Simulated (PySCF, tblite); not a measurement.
Isomers of C5H13FSi2, one GFN2-xTB conformer each. Single-point energies are computed at PBE0/pcSseg-1 (PySCF, gas phase, no added dispersion term), electronic only.

**Question.** Rank them by PBE0/pcSseg-1 energy, lowest first (kcal/mol).
A. `[CH2:1]=[CH:2][C:3]([SiH3:4])([SiH3:5])[CH2:6][CH2:7][F:8]` with C1–C2–C3–Si4 91°, C2–C3–C6–C7 66°, C3–C6–C7–F8 75°
B. `[CH3:1][CH2:2][SiH2:3][CH2:4]/[C:5]([SiH3:6])=[CH:7]/[F:8]` with C1–C2–Si3–C4 64°, C2–Si3–C4–C5 59°, Si3–C4–C5–Si6 77°
C. `[CH3:1][C@@H:2]([F:3])/[CH:4]=[CH:5]\[CH:6]([SiH3:7])[SiH3:8]` with C1–C2–C4–C5 89°, C4–C5–C6–Si7 -122°
D. `[CH2:1]=[C:2]([CH3:3])[SiH2:4][C@@H:5]([F:6])[CH2:7][SiH3:8]` with C1–C2–Si4–C5 -108°, C2–Si4–C5–F6 -74°, Si4–C5–C7–Si8 72°

**Answer.** B (0.0), C (4.3), D (5.9), A (13.0).

Neighbours under 2.5 kcal/mol apart (C[C@@H](F)/C=C\C([SiH3])[SiH3] and C=C(C)[SiH2][C@@H](F)C[SiH3]) can change places with a better method, another conformer or zero-point energy. GFN2-xTB itself gives, in the same order: 4.7, 0.0, 10.2, 5.9. GFN2-xTB puts C[C@@H](F)/C=C\C([SiH3])[SiH3] lowest instead; measured from each level's own lowest isomer, the values differ by up to 7.1 kcal/mol (C=CC([SiH3])([SiH3])CCF: 5.9 against 13.0).

**Question.** Which frontier levels, dipoles and rotational constants go with these structures?

**Answer.** 
```
                        SMILES  HOMO (eV, PBE0/pcSseg-1)  LUMO (eV)  dipole (D)       A, B, C (MHz)
       CC[SiH2]C/C([SiH3])=C/F                     -7.02      -0.26        1.63  1794, 843.4, 663.6
C[C@@H](F)/C=C\C([SiH3])[SiH3]                     -7.10      -0.18        1.78  1933, 712.6, 582.4
  C=C(C)[SiH2][C@@H](F)C[SiH3]                     -7.56      -0.27        1.17  1634, 937.3, 747.9
       C=CC([SiH3])([SiH3])CCF                     -7.15      -0.07        1.95  1666, 999.2, 957.8
```

**Question.** What happens when harmonic zero-point energies from GFN2-xTB frequencies are added?

**Answer.** 
| SMILES | ZPE (kcal/mol) | electronic (kcal/mol) | with ZPE (kcal/mol) |
| --- | --- | --- | --- |
| CC[SiH2]C/C([SiH3])=C/F | 98.2 | 0.0 | 0.0 |
| C[C@@H](F)/C=C\C([SiH3])[SiH3] | 96.9 | 4.3 | 3.0 |
| C=C(C)[SiH2][C@@H](F)C[SiH3] | 97.9 | 5.9 | 5.6 |
| C=CC([SiH3])([SiH3])CCF | 97.3 | 13.0 | 12.1 |

The zero-point energies span 1.3 kcal/mol. The order is unchanged.

**Question.** As an exercise, what shares would exp(−E/RT) give at 2000 K from these electronic energies alone (no entropy, no degeneracies)?

**Answer.** RT = 3.974 kcal/mol: CC[SiH2]C/C([SiH3])=C/F 62.4 %, C[C@@H](F)/C=C\C([SiH3])[SiH3] 21.0 %, C=C(C)[SiH2][C@@H](F)C[SiH3] 14.3 %, C=CC([SiH3])([SiH3])CCF 2.3 %.

Wall time of the runs with 21 atoms in the input: PBE0/pcSseg-1 NMR shielding in PySCF (4 runs), 59 to 99 s each. They ran on one thread of various Arm Neoverse and Intel Xeon processors. The hosts were shared with other jobs, which can slow a run.
